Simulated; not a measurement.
Start from `CSC=N` and change one element to get `C[Te]C=N`.

PBE0-D4/def2-TZVP geometries, multiplicity 1. Each molecule was computed in one conformer, which needn't be the lowest.

Elements past krypton have def2 core potentials.

```
                             property  `CSC=N`
HOMO energy (ωB97M-V/def2-TZVPP) / eV    -8.98
LUMO energy (ωB97M-V/def2-TZVPP) / eV     2.05
    LUMO energy (PBE/def2-TZVPP) / eV    -1.19
  LUMO energy (B3LYP/def2-TZVPP) / eV    -0.40
HOMO–LUMO gap (B3LYP/def2-TZVPP) / eV     6.25
 HOMO–LUMO gap (PBE0/def2-TZVPP) / eV     6.70
```

Question: Give the same properties after the change, and the shifts. (Estimate.)

Answer: Computed: 
| property | `C[Te]C=N` | shift |
| --- | --- | --- |
| HOMO energy (ωB97M-V/def2-TZVPP) / eV | -8.12 | 0.86 |
| LUMO energy (ωB97M-V/def2-TZVPP) / eV | 1.20 | -0.85 |
| LUMO energy (PBE/def2-TZVPP) / eV | -1.45 | -0.26 |
| LUMO energy (B3LYP/def2-TZVPP) / eV | -0.83 | -0.43 |
| HOMO–LUMO gap (B3LYP/def2-TZVPP) / eV | 5.05 | -1.20 |
| HOMO–LUMO gap (PBE0/def2-TZVPP) / eV | 5.50 | -1.20 |

With PBE0 the HOMO rises by 0.78 eV and the LUMO falls by 0.42 eV, so the gap narrows by about 1.20 eV. PBE moves the HOMO by 0.64 eV and ωB97M-V by 0.86 eV.

B3LYP here is the variant with VWN-RPA as its local correlation; programs differ in this.

Spin–orbit coupling is left out; it splits and shifts lone-pair levels of the heavy atoms by tenths of an eV.

Positive LUMOs are unbound, so they and the gaps depend on the basis.

Wall times of runs on species here (9 atoms): PBE0-D4/def2-TZVPP single point (2 runs), 1.6 to 2.5 s each on 2 to 4 threads; wB97M-V/def2-TZVPP single point (2 runs), 6.5 to 10 s each on 2 to 4 threads; B97M-V/def2-TZVPP single point, 8.5 s on 2 threads; PBE0-D4/def2-TZVP relaxation (2 runs), 23 to 38 s each on 2 to 4 threads; PBE0-D4/def2-TZVP vibrational analysis, 1.7 min on 2 threads. The processor was Arm Neoverse V2. The hosts were shared, and the program was a development build.
